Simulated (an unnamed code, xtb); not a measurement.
# Two structures of C2F2Si

Structure a: `FC#C[Si]F`, a singlet. Structure b: a singlet given by its coordinates. Both are isolated molecules in the gas phase, relaxed with B3LYP/6-31G*.

a (Å):

```xyz
5

C    -1.2512    0.4874    1.0759
C    -0.2314    0.0024    0.6132
F     1.1912   -1.8877   -0.6106
F    -2.3347    0.9717    1.5527
Si    1.4762   -0.4162    0.0260
```

b (Å):

```yaml
atoms:
  - { symbol: C, position_ang: [0.6630, -0.3108, -0.1857] }
  - { symbol: C, position_ang: [-0.5680, 0.0397, -0.5853] }
  - { symbol: F, position_ang: [1.4381, -0.1592, 0.8819] }
  - { symbol: F, position_ang: [-1.6111, 0.7088, -0.1077] }
  - { symbol: Si, position_ang: [0.3077, -0.9329, -1.8867] }
```

Close contacts (Å): C1–C2 1.34, C1–F3 1.33, C1–Si5 1.85, C2–F4 1.33, C2–Si5 1.85.

Quicker runs give these differences E(b) − E(a): GFN2-xTB +45.2 kcal/mol; HF/STO-3G +6.1 kcal/mol (at GFN2-xTB geometries); r2SCAN-D4/def2-SVP +17.2 kcal/mol (at GFN2-xTB geometries).

Task: Estimate E(b) − E(a) at the level CCSD(T)/def2-TZVP.

Result: Calculated at CCSD(T)/def2-TZVP: E(b) − E(a) = +27.3 kcal/mol, so structure a lies lower.

Level by level:

```json
{"level": "GFN2-xTB", "geometry": "GFN2-xTB", "E(b) − E(a) (kcal/mol)": "+45.2", "departure from the last row (kcal/mol)": "+18.0", "job, with rough time for the two": "optimisation"}
{"level": "HF/STO-3G", "geometry": "GFN2-xTB", "E(b) − E(a) (kcal/mol)": "+6.1", "departure from the last row (kcal/mol)": "−21.2", "job, with rough time for the two": "single point, 1.8 s"}
{"level": "r2SCAN-D4/def2-SVP", "geometry": "GFN2-xTB", "E(b) − E(a) (kcal/mol)": "+17.2", "departure from the last row (kcal/mol)": "−10.0", "job, with rough time for the two": "single point, 8.8 s"}
{"level": "B3LYP/6-31G*", "geometry": "B3LYP/6-31G*", "E(b) − E(a) (kcal/mol)": "+22.0", "departure from the last row (kcal/mol)": "−5.2", "job, with rough time for the two": "optimisation, 72 s"}
{"level": "HF/def2-TZVP", "geometry": "B3LYP/6-31G*", "E(b) − E(a) (kcal/mol)": "+29.5", "departure from the last row (kcal/mol)": "+2.2", "job, with rough time for the two": "part of the CCSD(T) run"}
{"level": "MP2/def2-TZVP", "geometry": "B3LYP/6-31G*", "E(b) − E(a) (kcal/mol)": "+28.8", "departure from the last row (kcal/mol)": "+1.6", "job, with rough time for the two": "part of the CCSD(T) run"}
{"level": "CCSD(T)/def2-TZVP", "geometry": "B3LYP/6-31G*", "E(b) − E(a) (kcal/mol)": "+27.3", "departure from the last row (kcal/mol)": "", "job, with rough time for the two": "single point, 4.1 min"}
```

None of the levels shown reverses the order. The largest departure from CCSD(T)/def2-TZVP is that of HF/STO-3G, 21.2 kcal/mol.

With harmonic frequencies from B3LYP/6-31G* (ideal gas, rigid rotor, one conformer each, 298.15 K, 1 atm): the zero-point term adds +0.9 kcal/mol; ΔH is +27.6 and ΔG +29.5 kcal/mol.

The correlated steps freeze 9 core orbitals. Programs: unnamed code, xtb 6.7.1; the last row on 1 thread of AMD EPYC (Zen 3) on a shared host.
